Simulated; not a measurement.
Values are calculated unless marked as measured or tabulated.
All-electron atom: O+ in [He] 2s2 2p3.

Level of theory: non-relativistic Kohn-Sham, B86b exchange with PBE correlation, spin-polarised, spherical densities, point nucleus; open shells are filled with parallel spins first (a radial shooting solver on a logarithmic mesh with Libxc functionals).

Energy parts (eV):
total: -2028.799
kinetic: 2024.313
electron-nucleus: -4703.244
Hartree: 869.827
exchange-correlation: -219.695

Orbitals (lengths in bohr, moments of r in powers of bohr; r(max) is where P^2 peaks):
[
 {"orbital": "1s up", "occ.": "1", "eigenvalue (eV)": "-533.3924", "r(max)": "0.1294", "<r^4>": "0.007665"},
 {"orbital": "1s down", "occ.": "1", "eigenvalue (eV)": "-531.2028", "r(max)": "0.1292", "<r^4>": "0.007524"},
 {"orbital": "2s up", "occ.": "1", "eigenvalue (eV)": "-41.5664", "r(max)": "0.8498", "<r^4>": "3.584"},
 {"orbital": "2s down", "occ.": "1", "eigenvalue (eV)": "-35.6984", "r(max)": "0.8646", "<r^4>": "4.310"},
 {"orbital": "2p up", "occ.": "3", "eigenvalue (eV)": "-26.4105", "r(max)": "0.7732", "<r^4>": "5.090"},
 {"orbital": "2p down", "occ.": "0", "eigenvalue (eV)": "-20.6588", "r(max)": "0.8009", "<r^4>": "7.397"}
]

The highest occupied level is 2p up at -26.410 eV. The spin density at the nucleus is -0.0497 e/bohr^3 (1s -0.7228, 2s 0.6731), a Fermi contact field of -2.61 T. Spin moment in Bohr magnetons: 3. The density falls to 0.001 e/bohr^3 at r = 2.84 bohr. The electron density at the nucleus is 314.9 e/bohr^3. For comparison, the ionisation energy in NIST's Atomic Spectra Database is 35.121 eV (measured). In exact Kohn-Sham theory the highest level is minus the ionisation energy, but local and semilocal functionals leave it too shallow, through self-interaction and a potential that decays too fast; potentials with the right tail come closer. Virial ratio -V/T = 2.00222.

The calculation behind this needed 0.08 s of wall time on one thread (processor not recorded).
